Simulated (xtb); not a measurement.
C$_{3}$H$_{9}$In (SMILES [CH3][In]([CH3])[CH3]), singlet, at a GFN2-xTB geometry (such geometries of metal compounds can be far from the true shape).

Here is a job for xtb.
```
$ xtb mol.xyz --gfn 2 --gbsa chcl3 --json

# file mol.xyz
13

In    -0.00027071     0.00058834    -0.00069908
C     -1.54741402    -1.60362658    -0.25516667
H     -1.47645898    -2.03150186    -1.25510468
H     -2.54532539    -1.18425536    -0.13021367
H     -1.39904443    -2.39480853     0.47847392
C     -0.16211960     1.91699700    -1.15548571
H      0.80256149     2.17280153    -1.59247574
H     -0.46352417     2.72452625    -0.48838330
H     -0.90066120     1.82322629    -1.95032013
C      1.71103614    -0.31596421     1.41393740
H      2.33646867     0.57422770     1.46297261
H      2.31750483    -1.15712290     1.07865522
H      1.33272866    -0.54035921     2.41094086
```

Give the total energy at the level GFN2-xTB with GBSA(chcl3) (xtb).

-12.1604 Eh

Give the HOMO-LUMO gap at the level GFN2-xTB with GBSA(chcl3).

3.79 eV

Give the dipole moment at the level GFN2-xTB with GBSA(chcl3).

0.01 D

Give the partial charges in atom order at the level GFN2-xTB with GBSA(chcl3).

In1 0.12, C2 -0.18, H3 0.04, H4 0.05, H5 0.05, C6 -0.18, H7 0.05, H8 0.04, H9 0.05, C10 -0.18, H11 0.05, H12 0.04, H13 0.05
